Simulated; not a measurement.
`[F][In]([Cl])[Cl]` + silanol → `[F][In]([Cl])[O][SiH3]` + HCl at 700 K and 1 bar (ligand exchange at the In–Cl bond).

Isolated molecules relaxed with PBE0-D4/def2-TZVP; ΔE leaves out vibrations. CCSD(T)/CBS is the MP2 limit (def2-TZVPP, def2-QZVPP) plus CCSD(T) − MP2 in def2-TZVPP, frozen cores. This one scheme is used for every species. Elements past krypton have def2 core potentials. For In outer-core shells are correlated without core-valence functions, which leaves a few kJ/mol of doubt a bond. Each species was taken in one conformer, which may not be the lowest.

```tsv
species	CCSD(T)/CBS energy (Eh)	H − E (kJ/mol)	S (J/(mol·K))
`[F][In]([Cl])[Cl]`	-1209.28900	59.6	406.6
`O[SiH3]`	-366.69042	144.6	321.7
`[F][In]([Cl])[O][SiH3]`	-1115.57293	162.1	523.4
HCl	-460.38127	38.4	211.8
```

H − E and S are ideal-gas, rigid-rotor, harmonic terms from PBE0-D4/def2-TZVP, for one conformer and one mirror image of each species. 1 Eh = 2625.50 kJ/mol, R = 8.31446 J/(mol·K).

Problem. By hand: ΔE, ΔH, ΔS and ΔG.

Solution. ΔE = (-1115.57293) + (-460.38127) − (-1209.28900) − (-366.69042) = 0.02522 Eh = 66.2 kJ/mol. Δ(H − E) = 162.1 + 38.4 − 59.6 − 144.6 = -3.7, so ΔH = 62.5 kJ/mol. ΔS = 523.4 + 211.8 − 406.6 − 321.7 = 6.9 J/(mol·K). ΔG = 62.5 − 700 × (6.9)/1000 = 57.7 kJ/mol.

Problem. By hand: the equilibrium constant, and the temperature at which ΔG would vanish if ΔH and ΔS stayed fixed.

Solution. log₁₀ K = −ΔG/(RT ln 10) = -4.3. ΔG = 0 at ΔH/ΔS = 9058 K, far beyond where these terms or the molecules hold.

The number of gas molecules stays the same, so ΔS is small and ΔH decides. A doubt of 5 kJ/mol in ΔE shifts log₁₀ K by 0.4 here. Other conformers and mirror images would add mixing entropy, several J/(mol·K) or more a flexible species. Modes under 60 cm⁻¹, often nearly free rotors, make the harmonic entropy too high. These are equilibria of isolated gas molecules and say nothing of rates. Largest T1 diagnostic: 0.015 (customary marks: 0.02 for closed shells, 0.045 for open ones).

Wall-clock times of runs on species here (2 to 8 atoms): CCSD(T)/def2-QZVPP single point, 0.95 s on 2 threads; PBE0-D4/def2-TZVPP single point (4 runs), 0.2 to 3.8 s each on 2 to 4 threads; MP2/def2-QZVPP single point (3 runs), 4.3 to 18 s each on 2 to 4 threads; PBE0-D4/def2-TZVP relaxation (4 runs), 0.65 to 54 s each on 2 to 4 threads; CCSD(T)/def2-TZVPP single point (4 runs), 0.25 s to 3.9 min each on 2 to 4 threads; PBE0-D4/def2-TZVP vibrational analysis (4 runs), 1.5 s to 2.3 min each on 2 to 4 threads. The processor wasn't recorded. The program was a development build.
